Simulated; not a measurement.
Values are calculated unless marked as measured or tabulated.
Species: Cn. Configuration: [Rn] 5f14 6d9 7s2 7d1 (a chosen configuration; the ground configuration is not known).

Level of theory: scalar-relativistic Kohn-Sham, PBEsol, spin-polarised, spherical densities, point nucleus; open shells are filled with parallel spins first (spin-orbit coupling, left out, can overturn this in heavy ions) (a radial shooting solver on a logarithmic mesh with Libxc functionals).

Energy parts (hartree):
part                        energy
total                  -47059.1071
kinetic                 63547.4001
electron-nucleus      -126627.0798
Hartree                 16694.8561
exchange-correlation     -674.2834

Orbitals (lengths in bohr, moments of r in powers of bohr; r(max) is where P^2 peaks; r(90%) holds 90 % of the orbital's charge):
orbital  occ.  eigenvalue (hartree)       <r>  r(90%)      <r^2>    r(max)
1s up       1             -7119.996  0.009715  0.0186  0.0001384  0.005190
1s down     1             -7119.996  0.009715  0.0186  0.0001384  0.005190
2s up       1             -1450.221   0.04089  0.0648   0.002016   0.03402
2s down     1             -1450.220   0.04089  0.0648   0.002016   0.03402
2p up       3             -1079.831   0.04157  0.0685   0.002132   0.03186
2p down     3             -1079.830   0.04157  0.0685   0.002132   0.03186
3s up       1             -388.3381    0.1070   0.158    0.01317   0.09877
3s down     1             -388.3374    0.1070   0.158    0.01317   0.09877
3p up       3             -289.7840    0.1173   0.176    0.01601    0.1080
3p down     3             -289.7833    0.1173   0.176    0.01601    0.1080
3d up       5             -231.9002    0.1083   0.167    0.01369   0.08952
3d down     5             -231.8991    0.1083   0.167    0.01369   0.08952
4s up       1             -110.8873    0.2284   0.327    0.05895    0.2192
4s down     1             -110.8861    0.2284   0.327    0.05895    0.2192
4p up       3             -79.10487    0.2578   0.371    0.07549    0.2468
4p down     3             -79.10376    0.2578   0.371    0.07548    0.2468
4d up       5             -57.08945    0.2663   0.392    0.08146    0.2497
4d down     5             -57.08814    0.2663   0.392    0.08146    0.2497
4f up       7             -36.64020    0.2528   0.384    0.07365    0.2103
4f down     7             -36.63894    0.2528   0.384    0.07365    0.2103
5s up       1             -28.83961    0.4510   0.634     0.2274    0.4371
5s down     1             -28.83685    0.4510   0.634     0.2274    0.4370
5p up       3             -18.29000    0.5247   0.742     0.3089    0.5034
5p down     3             -18.28753    0.5247   0.742     0.3089    0.5034
5d up       5             -10.28276    0.5923   0.853     0.3972    0.5539
5d down     5             -10.28025    0.5922   0.853     0.3971    0.5539
6s up       1              -5.36478    0.9221    1.30     0.9470    0.8672
6s down     1              -5.35526    0.9213    1.30     0.9452    0.8668
5f up       7              -2.96693    0.7098    1.07     0.5859    0.6130
5f down     7              -2.96243    0.7092    1.07     0.5847    0.6129
6p up       3              -2.55265     1.164    1.66      1.516     1.060
6p down     3              -2.53537     1.162    1.66      1.513     1.059
7s up       1              -0.58371     2.288    3.31      5.884     2.001
6d up       5              -0.57626     1.676    2.52      3.244     1.380
7s down     1              -0.56815     2.301    3.33      5.955     2.007
6d down     4              -0.55582     1.682    2.53      3.270     1.379
7p up       0              -0.17304     3.616    5.50      15.17     2.917
7p down     0              -0.16615     3.634    5.51      15.16     2.942
7d up       1              -0.02880     10.08    14.7      114.1     9.195

The highest occupied level is 7d up at -0.784 eV. The configuration is held as typed, so some empty levels lie below it. Spin moment in Bohr magnetons: 2. The density falls to 0.001 e/bohr^3 at r = 4.07 bohr. Summed over all electrons, <r^2> = 183.4 bohr^2, which gives a Langevin (diamagnetic) susceptibility term of -145 x 10^-6 cm^3/mol.

The run behind this needed 0.49 s of wall time on one thread (processor not recorded).
